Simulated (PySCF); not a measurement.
Level of theory: PBE-D3(BJ)/def2-TZVP // r2SCAN-D4/def2-SVP run with PySCF 2.14.0. All species are isolated molecules in the gas phase. One relaxed conformer stands for a flexible species; it need not be the lowest. 

Reference species: [Rh(H2O)6]3+ (charge +3, multiplicity 1).

* **coordination number**: 6
* **LUMO**: -17.81 eV
* **mean distance from the central atom to its bonded neighbours**: 2.046 Å

Changed species: [Sc(H2O)6]3+ (M = Sc, multiplicity 1; the reference has M = Rh, multiplicity 1).

### Question
Give the shifts of the coordination number, LUMO and mean distance from the central atom to its bonded neighbours.

### Answer
the coordination number hardly moves; the LUMO increases by 1.68 eV, to -16.13 eV; the mean distance from the central atom to its bonded neighbours rises by 0.084 Å, to 2.130 Å.
